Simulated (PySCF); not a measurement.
Someone meant to run PySCF with PBE/def2-SVP on O3W, charge -1, doublet, geometry from GFN2-xTB (such geometries of metal compounds can be far from the true shape) (the multiplicity is a formal guess) (core potentials on W).

PySCF was given this input:
```python
from pyscf import gto, scf, dft

mol = gto.M(
    atom='''
W     0.00000000    0.00000000    0.00000000
O     1.54088556   -0.32207064   -0.68740617
O    -0.49883780   -0.83178938    1.41769966
O    -1.04204776    1.15386002   -0.73029349
''',
    basis='def2-svp',
    ecp={'W': 'def2-svp'},
    charge=-1,
    spin=1,
    verbose=4,
)

mf = dft.UKS(mol)
mf.xc = 'pbe'
mf.grids.level = 0
mf.kernel()
mf.analyze()
```

The log (banner, timings and long lists left out):

```
PySCF version 2.14.0

[INPUT] verbose = 4
[INPUT] num. atoms = 4
[INPUT] num. electrons = 39
[INPUT] charge = -1
[INPUT] spin (= nelec alpha-beta = 2S) = 1
[INPUT] symmetry False subgroup None
[INPUT] Mole.unit = angstrom
[INPUT] Symbol           X                Y                Z      unit          X                Y                Z       unit  Magmom
[...]
nuclear repulsion = 137.660721911739
number of shells = 30
number of NR pGTOs = 129
number of NR cGTOs = 74
basis = def2-svp
ecp = {'W': 'def2-svp'}

******** <class 'pyscf.dft.uks.UKS'> ********
method = UKS
initial guess = minao
damping factor = 0
level_shift factor = 0
DIIS = <class 'pyscf.scf.diis.CDIIS'>
diis_start_cycle = 1
diis_space = 8
diis_damp = 0
SCF conv_tol = 1e-09
SCF conv_tol_grad = None
SCF max_cycles = 50
direct_scf = True
direct_scf_tol = 1e-13
number electrons alpha = 20  beta = 19
XC library pyscf.dft.libxc version 7.1.2
    S. Lehtola, C. Steigemann, M. J. T. Oliveira, and M. A. L. Marques,  SoftwareX 7, 1–5 (2018)
XC functionals = pbe
    J. P. Perdew, K. Burke, and M. Ernzerhof,  Phys. Rev. Lett. 77, 3865 (1996)
    J. P. Perdew, K. Burke, and M. Ernzerhof,  Phys. Rev. Lett. 78, 1396 (1997)
    J. P. Perdew, K. Burke, and M. Ernzerhof,  Phys. Rev. Lett. 77, 3865 (1996)
    J. P. Perdew, K. Burke, and M. Ernzerhof,  Phys. Rev. Lett. 78, 1396 (1997)
radial grids:
    Treutler-Ahlrichs [JCP 102, 346 (1995); DOI:10.1063/1.469408] (M4) radial grids

becke partition: Becke, JCP 88, 2547 (1988); DOI:10.1063/1.454033
pruning grids: <function nwchem_prune>
grids dens level: 0
symmetrized grids: False
atomic radii adjust function: <function treutler_atomic_radii_adjust>
small_rho_cutoff = 0
Set gradient conv threshold to 3.16228e-05
tot grids = 6520
init E= -280.229038344156

cycle= 1 E= -291.841728312597  delta_E= -11.6  |g|= 1.31  |ddm|= 5.09
cycle= 2 E= -283.847548653489  delta_E= 7.99  |g|=  3.9  |ddm|= 8.04
cycle= 3 E= -292.369831664566  delta_E= -8.52  |g|= 0.546  |ddm|= 7.99
cycle= 4 E= -292.491475755594  delta_E= -0.122  |g|= 0.254  |ddm|= 0.996
cycle= 5 E= -292.525829634991  delta_E= -0.0344  |g|= 0.00961  |ddm|= 0.348
cycle= 6 E= -292.525848264986  delta_E= -1.86e-05  |g|= 0.0089  |ddm|= 0.0152
cycle= 7 E= -292.525863205587  delta_E= -1.49e-05  |g|= 0.00668  |ddm|= 0.0106
cycle= 8 E= -292.525882079004  delta_E= -1.89e-05  |g|= 0.000358  |ddm|= 0.00519
cycle= 9 E= -292.525882283686  delta_E= -2.05e-07  |g|= 0.000136  |ddm|= 0.00112
[...]
converged SCF energy = -292.525882302448  <S^2> = 0.75584311  2S+1 = 2.0058346
Total Energy =                        -292.525882302447599
[...]
spin_pop of  0 W 6px       0.00180
spin_pop of  0 W 6py       0.00234
spin_pop of  0 W 6pz       0.00167
spin_pop of  0 W 7px       0.00060
spin_pop of  0 W 7py       0.00067
spin_pop of  0 W 7pz       0.00014
spin_pop of  0 W 5dxy      0.02077
spin_pop of  0 W 5dyz      0.05992
spin_pop of  0 W 5dz^2     0.04792
spin_pop of  0 W 5dxz      0.09065
spin_pop of  0 W 5dx2-y2    0.16132
spin_pop of  0 W 6dxy      0.00472
spin_pop of  0 W 6dyz      0.00921
spin_pop of  0 W 6dz^2     0.00942
spin_pop of  0 W 6dxz      0.04109
spin_pop of  0 W 6dx2-y2    0.07337
spin_pop of  0 W 5f-3      0.00181
spin_pop of  0 W 5f-2      0.00048
spin_pop of  0 W 5f-1      0.00116
spin_pop of  0 W 5f+0      0.00030
spin_pop of  0 W 5f+1      0.00067
spin_pop of  0 W 5f+2      0.00122
spin_pop of  0 W 5f+3     -0.00002
spin_pop of  1 O 1s        0.00000
spin_pop of  1 O 2s        0.01047
spin_pop of  1 O 3s        0.01438
spin_pop of  1 O 2px       0.00223
spin_pop of  1 O 2py      -0.01761
spin_pop of  1 O 2pz      -0.01032
spin_pop of  1 O 3px       0.00040
spin_pop of  1 O 3py       0.00100
spin_pop of  1 O 3pz       0.00115
spin_pop of  1 O 3dxy      0.00009
spin_pop of  1 O 3dyz      0.00012
spin_pop of  1 O 3dz^2     0.00002
spin_pop of  1 O 3dxz      0.00003
spin_pop of  1 O 3dx2-y2    0.00003
spin_pop of  2 O 1s        0.00000
spin_pop of  2 O 2s        0.01052
spin_pop of  2 O 3s        0.01123
spin_pop of  2 O 2px      -0.00675
spin_pop of  2 O 2py      -0.01516
spin_pop of  2 O 2pz      -0.00383
spin_pop of  2 O 3px       0.00105
spin_pop of  2 O 3py       0.00145
spin_pop of  2 O 3pz       0.00075
spin_pop of  2 O 3dxy      0.00009
spin_pop of  2 O 3dyz      0.00012
spin_pop of  2 O 3dz^2     0.00005
spin_pop of  2 O 3dxz      0.00002
spin_pop of  2 O 3dx2-y2    0.00003
spin_pop of  3 O 1s        0.00000
spin_pop of  3 O 2s        0.01058
spin_pop of  3 O 3s        0.00823
spin_pop of  3 O 2px      -0.00327
spin_pop of  3 O 2py      -0.01243
spin_pop of  3 O 2pz      -0.01005
spin_pop of  3 O 3px       0.00074
spin_pop of  3 O 3py       0.00145
spin_pop of  3 O 3pz       0.00106
spin_pop of  3 O 3dxy      0.00004
spin_pop of  3 O 3dyz      0.00012
spin_pop of  3 O 3dz^2     0.00002
spin_pop of  3 O 3dxz      0.00008
spin_pop of  3 O 3dx2-y2    0.00008
In total            20.00000 | 19.00000

WARN: System has nonzero charge -1; the dipole moment is origin-dependent.
Location of origin: [0. 0. 0.]

Dipole moment(X, Y, Z, Debye):  0.00048,  0.00006,  0.00063
```

### Question
Why isn't this the intended calculation, and what should change?

### Answer
grids.level = 0 is too coarse. The run ends without an error, but with the wrong result: -292.52588 Eh against -292.59101 Eh for the correct input (40.87 kcal/mol). Signs: electrons on the grid 38.979 in place of 39.000. Mend: leave the default.
```diff
 mf.xc = 'pbe'
-mf.grids.level = 0
 mf.kernel()
```
